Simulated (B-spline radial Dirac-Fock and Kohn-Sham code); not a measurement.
Level of theory: multi-electron Dirac-Fock with separately optimised hole states, Breit and Lamb-shift corrections added in first order; a radial B-spline solver. Free neutral atoms.

Question: Order these X-ray lines by photon energy, lowest first.
A. Th Mβ
B. Ra Mα2
C. Sr Lη
D. U Mζ2
E. At Mα2
F. Os Mα2

Answer: C (1647.0 eV), F (1910.4 eV), D (2447.5 eV), E (2576.5 eV), B (2820.7 eV), A (3148.2 eV).

Values without a named source are computed, but for edge energies of neutral atoms, which are taken from tables.
